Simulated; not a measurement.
Consider the substitution at a C–Si bond: `C[Si](C)(F)C#N` + `C[NH][Hf]([Cl])([O]C)[N](C)C` → `C[O][Hf]([Cl])([N](C)C)[N](C)C` + `C[SiH](F)C#N`.

Calculated with an electronic-structure code (gas phase, PBE0-D4/def2-TZVP geometries, no zero-point term in ΔE). CBS: MP2 limit from def2 TZ/QZ plus the TZ coupled-cluster correction, frozen cores. Functionals use def2-TZVPP. HSE06 is defined as in plane-wave codes. def2 core potentials past Kr. For Hf outer-core shells are correlated without core-valence functions, which leaves a few kJ/mol of doubt a bond. Each species was taken in one conformer, which may not be the lowest.

| level | ΔE (kcal/mol) | difference from CCSD(T)/CBS |
| --- | --- | --- |
| BLYP-D4 | 18.1 | -0.8 |
| r2SCAN-D4 | 19.7 | 0.8 |
| ωB97M-V | 19.7 | 0.8 |
| B2PLYP | 18.9 | 0.0 |
| HSE06 | 19.9 | 1.0 |
| BHLYP | 19.8 | 0.9 |
| RPA@PBE/def2-TZVPP | 16.1 | -2.8 |
| HF/def2-SVP | 17.5 | -1.4 |
| CCSD/def2-SVP | 14.5 | -4.4 |
| CCSD/CBS(def2) | 19.4 | 0.5 |
| CCSD(T)/CBS | 18.9 | 0 |

Largest T1 diagnostic among the species: 0.014.

In def2-TZVPP, CCSD(T) changes the Hartree–Fock value by −2.0 kcal/mol (the triples alone add −0.5 kcal/mol) and MP2 changes it by −1.9 kcal/mol. The D4 term adds −1.0 kcal/mol with B3LYP and −0.6 kcal/mol with PBE0; it sums over pairs of atoms, weighted by their polarisabilities, and B3LYP, whose exchange is more repulsive, gets the larger term.

B3LYP here is the variant with VWN-RPA as its local correlation; programs differ in this.

CCSD(T)/CBS has its own doubt, a few kJ/mol and more with outer-core shells, so smaller differences from it don't rank the levels.

Wall-clock times of runs on species here (9 to 25 atoms): PBE0-D4/def2-TZVPP single point (4 runs), 3.6 to 18 s each on 2 to 4 threads, plus one NVIDIA H100 GPU for 2 of the runs; PBE0-D4/def2-TZVP vibrational analysis (2 runs), 3.3 to 3.7 min each on 2 to 4 threads. The processor was Arm Neoverse V1 (where recorded). Some hosts and some GPUs were shared, and the program was a development build.
